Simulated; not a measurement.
Ds, configuration [Rn] 5f14 6d9 7s1 (a chosen configuration; the ground configuration is not known).

Calculated with a radial shooting solver on a logarithmic mesh with Libxc functionals: scalar-relativistic Kohn-Sham, PBEsol, spin-polarised, spherical densities, finite nucleus; open shells are filled with parallel spins first (spin-orbit coupling, left out, can overturn this in heavy ions); Fermi nuclear charge, rms radius 6.05 fm (estimated from 0.836 A^(1/3) + 0.57 fm); hard spherical wall at 4 bohr.

Energy parts (eV):
total: -1215368.29
kinetic: 1583291.18
electron-nucleus: -3217705.52
Hartree: 436730.77
exchange-correlation: -17684.72

Orbitals (lengths in bohr, moments of r in powers of bohr; r(max) is where P^2 peaks):
orbital  occ.  eigenvalue (eV)    r(max)   <1/r>      <r>
1s up       1        -182854.7  0.005538   178.4  0.01016
1s down     1        -182854.7  0.005538   178.4  0.01016
2s up       1        -36879.80   0.03556   42.15  0.04263
2s down     1        -36879.76   0.03556   42.15  0.04263
2p up       3        -28077.79   0.03265   30.60  0.04256
2p down     3        -28077.75   0.03265   30.60  0.04256
3s up       1        -9822.181    0.1026   15.09   0.1111
3s down     1        -9822.158    0.1026   15.09   0.1111
3p up       3        -7467.238    0.1106   11.96   0.1202
3p down     3        -7467.215    0.1106   11.96   0.1202
3d up       5        -5978.758   0.09151   10.80   0.1107
3d down     5        -5978.728   0.09151   10.80   0.1107
4s up       1        -2764.228    0.2275   6.606   0.2371
4s down     1        -2764.190    0.2275   6.606   0.2371
4p up       3        -2001.560    0.2532   5.422   0.2648
4p down     3        -2001.522    0.2532   5.422   0.2648
4d up       5        -1435.025    0.2559   4.857   0.2734
4d down     5        -1434.981    0.2559   4.857   0.2734
4f up       7        -900.7433    0.2159   4.502   0.2601
4f down     7        -900.7019    0.2159   4.502   0.2601
5s up       1        -692.8564    0.4545   3.121   0.4698
5s down     1        -692.7780    0.4545   3.121   0.4698
5p up       3        -440.3354    0.5186   2.568   0.5419
5p down     3        -440.2591    0.5186   2.568   0.5419
5d up       5        -236.1249    0.5715   2.186   0.6138
5d down     5        -236.0384    0.5715   2.186   0.6138
5f up       7         -49.1445    0.6399   1.727   0.7538
5f down     7         -48.9950    0.6398   1.728   0.7529
6s up       1        -111.8080    0.9112   1.394   0.9767
6s down     1        -111.5377    0.9109   1.395   0.9756
6p up       3         -46.9091     1.112   1.058    1.240
6p down     3         -46.3773     1.110   1.062    1.235
6d up       5          -0.5777     1.514  0.7001    1.795
6d down     4           0.4404     1.502  0.7061    1.784
6f up       0          26.8302     2.568  0.4659    2.474
6f down     0          28.0825     2.574  0.4654    2.477
7s up       1          -2.1502     2.160  0.5561    2.224
7s down     0          -0.8827     2.154  0.5566    2.224
7p up       0          12.1174     2.599  0.5075    2.470
7p down     0          13.3152     2.602  0.5051    2.476
7d up       0          32.9741     2.958  0.5715    2.430
7d down     0          33.8900     2.961  0.5679    2.441

The highest occupied level is 6d down at 0.440 eV. The configuration is held as typed, so some empty levels lie below it. Spin moment in Bohr magnetons: 2. The electron density at the nucleus is 3.357e+07 e/bohr^3 (large components only). Summed over all electrons, <r^2> = 69.07 bohr^2, which gives a Langevin (diamagnetic) susceptibility term of -54.7 x 10^-6 cm^3/mol. The density falls to 0.001 e/bohr^3 at r = 3.65 bohr. The spin density at the nucleus is 1698 e/bohr^3 (1s 5, 2s -1, 3s 1, 4s 1, 5s 1, 6s -32, 7s 1722).

Run time: the calculation behind this took 0.44 s of wall time on one thread (processor not recorded).
